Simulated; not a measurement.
AlMe2(SiH3) (C₂H₉AlSi): single points at one geometry.

```yaml
crystal:
  periodic: [false, false, false]
  atoms:
    - {symbol: Al, position_ang: [0.087048, 0.176478, -0.007422]}
    - {symbol: C, position_ang: [2.047003, 0.170875, -0.024910]}
    - {symbol: H, position_ang: [2.481025, 1.167792, -0.204874]}
    - {symbol: H, position_ang: [2.445154, -0.520690, -0.786849]}
    - {symbol: H, position_ang: [2.436142, -0.189056, 0.944712]}
    - {symbol: C, position_ang: [-0.902279, 1.868222, -0.000224]}
    - {symbol: H, position_ang: [-0.691825, 2.434790, -0.925044]}
    - {symbol: H, position_ang: [-0.566584, 2.509624, 0.833823]}
    - {symbol: H, position_ang: [-1.994236, 1.753299, 0.079483]}
    - {symbol: Si, position_ang: [-1.117158, -1.975479, 0.018322]}
    - {symbol: H, position_ang: [-1.951749, -2.133887, 1.257749]}
    - {symbol: H, position_ang: [-0.206714, -3.166964, -0.044059]}
    - {symbol: H, position_ang: [-2.065816, -2.095014, -1.140706]}
basis:
  gaussian: {orbitals: def2-TZVP, initial_orbitals: start.molden}
hamiltonian: {xc: pbe, dispersion: d4}
scf: {omitted_lower_state_checks: [starts]}
output: {orbitals: {seedname: orbitals}}
```

The file start.molden holds the orbitals of an earlier run on this structure, at another level or in another basis.

```sh
$ dft run in.yaml --threads 4 --pin off --events-out ev --progress --plain --max-ram 3916MiB
```

It prints (some lines left out):

```
Functional definition: PBE
1267 factors; their error is unknown
mean field evaluation 1: about -16685.4381 eV, gradient 1.0e1 eV
mean field evaluation 2: about -16685.5345 eV, gradient 1.1e-1 eV
mean field evaluation 4: about -16685.5081 eV, gradient 2.6e-4 eV
mean field -16685.50808945 eV, -613.1811124438 hartree, gradient 5.9e-6 eV, S^2 0.000000; 0 other end points of the search recorded, 0 dependent functions left out
reference -16685.50814147 eV, -613.1811143554 hartree; 24, 24 occupied and 166, 166 virtual orbitals, 1267 factors
Total energy: -16685.73511062 eV, -613.1894553177 hartree
Checks for a lower state left out: starts
```

Hardware: 4 threads of Arm Neoverse V1 on a shared host. Wall time 1.5 s.

The first input with `hamiltonian: {xc: {name: CAM-B3LYP}, dispersion: d4}` (abridged; 2.3 s):

```
Functional definition: CAM-B3LYP
mean field -16695.63705050 eV, -613.5533448968 hartree, gradient 2.1e-5 eV, S^2 0.000000
Total energy: -16695.83884998 eV, -613.5607608909 hartree
Checks for a lower state left out: starts
```

First input, but with `hamiltonian: {xc: {name: wB97M-V}}` (abridged; 7 s):

```
Functional definition: wB97M-V
mean field -16693.86040027 eV, -613.4880542050 hartree, gradient 2.2e-5 eV, S^2 0.000000
Total energy: -16693.86046230 eV, -613.4880564844 hartree
Checks for a lower state left out: starts
```

As the first input, with `hamiltonian: {xc: pbe}`, `correlation: {method: rpa}` and without the key `output` (abridged; 3.1 s):

```
Functional definition: PBE
mean field -16685.50801577 eV, -613.1811097360 hartree, gradient 1.9e-6 eV, S^2 0.000000
12 core orbitals not correlated: weight in the atoms' cores, before any rotation towards them, 1.000 or more for the frozen orbitals, at most 0.000 for the correlated occupied ones
Total energy: -16675.73304511 eV, -612.8218861901 hartree
Checks for a lower state left out: starts
```

As the first input, with `gaussian: {orbitals: def2-SVP, initial_orbitals: start.molden}` (abridged; 0.85 s):

```
Functional definition: PBE
mean field -16677.91943093 eV, -612.9022343870 hartree, gradient 1.8e-5 eV, S^2 0.000000
Total energy: -16678.14644189 eV, -612.9105768858 hartree
Checks for a lower state left out: starts
```

Geometry: PBE0-D4/def2-SVP.

Correlated methods freeze 12 core orbitals.
